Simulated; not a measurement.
Reactions of `CC=C=C(C)F`.

Calculated with an electronic-structure code (gas phase, PBE0-D4/def2-TZVP geometries, no zero-point term in ΔE). CCSD(T)/CBS is the MP2 limit (def2-TZVPP, def2-QZVPP) plus CCSD(T) − MP2 in def2-TZVPP, frozen cores. This one scheme is used for every species, atoms too. No spin–orbit coupling; open shells (•) take unrestricted orbitals. Spin–orbit coupling would lower the free atoms: a little for C, F. def2 core potentials past Kr. For Te outer-core shells are correlated without core-valence functions, so the limit isn't a true one: a few kJ/mol of doubt a bond, and 10 to 20 or more in all where bonds break to atoms. Each species was taken in one conformer, which may not be the lowest.

Order these by ΔE at CCSD(T)/CBS, lowest first. (Estimate.)
A. `CC=C=C(C)F` + `C=C=CO` → `C=C=COC` + `C=C=C(C)F`
B. `CC=C=C(C)F` + H₂ → `C=C=C(C)F` + CH₄
C. `CC=C=C(C)F` + H₂ → `CC=C=CC` + H–F
D. `CC=C=C(C)F` → `C=C=C(C)F` + `[CH2]` (triplet)
E. `CC=C=C(C)F` → `FC1C=CCC1`
F. `CC=C=C(C)F` → 5 C• + F• + 7 H•
G. `CC=C=C(C)F` + `CB[TeH]` → `CB[Te]C` + `C=C=C(C)F`
H. `CC=C=C(C)F` + SiH₄ → `CC(F)=C=C[SiH3]` + CH₄

E (-122.1 kJ/mol), C (-102.6 kJ/mol), B (-56.5 kJ/mol), H (-43.4 kJ/mol), G (0.0 kJ/mol), A (+49.8 kJ/mol), D (+446.7 kJ/mol), F (+5444.8 kJ/mol).

Largest T1 diagnostic: 0.013, for `CB[TeH]`.

Wall-clock times of runs on species here (2 to 13 atoms): PBE0-D4/def2-TZVPP single point (14 runs), 0.05 to 7.5 s each; CCSD(T)/def2-TZVPP single point (14 runs), 0.1 s to 11 min each. They ran on 2 to 4 threads of various AMD EPYC, Arm Neoverse and Intel Xeon processors (where recorded). Some hosts were shared, so the times are rough. The program was a development build.
